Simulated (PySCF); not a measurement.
Precursor series Zr CH3-H. Isolated molecules, 0 K electronic values unless said otherwise. One relaxed conformer stands for each flexible species; it need not be the lowest.

The LUMO from two functionals at the same geometries (PBE-D3(BJ)/def2-SVP), both in PySCF: PBE-D3(BJ)/def2-TZVP and TPSSh-D3(BJ)/def2-TZVP. 

```json
[
 {"species": "0 of 4 CH3 replaced by H ([Zr(CH3)4])", "TPSSh-D3(BJ)/def2-TZVP (eV)": "-1.23"},
 {"species": "1 of 4 CH3 replaced by H", "TPSSh-D3(BJ)/def2-TZVP (eV)": "-1.55"},
 {"species": "2 of 4 CH3 replaced by H ([Zr(CH3)2(H)2])", "TPSSh-D3(BJ)/def2-TZVP (eV)": "-2.01"},
 {"species": "4 of 4 CH3 replaced by H ([Zr(H)4])", "TPSSh-D3(BJ)/def2-TZVP (eV)": "-2.90"}
]
```

Problem. What does PBE-D3(BJ)/def2-TZVP give for each?

Solution. 
- 0 of 4 CH3 replaced by H ([Zr(CH3)4]): -1.77
- 1 of 4 CH3 replaced by H: -2.10
- 2 of 4 CH3 replaced by H ([Zr(CH3)2(H)2]): -2.58
- 4 of 4 CH3 replaced by H ([Zr(H)4]): -3.52
Over these rows, drawn at random from the members with no instability flagged (it was tested for open shells, ions and some series alone), PBE minus TPSSh-D3(BJ): mean -0.57 eV, from -0.62 eV to -0.54 eV.
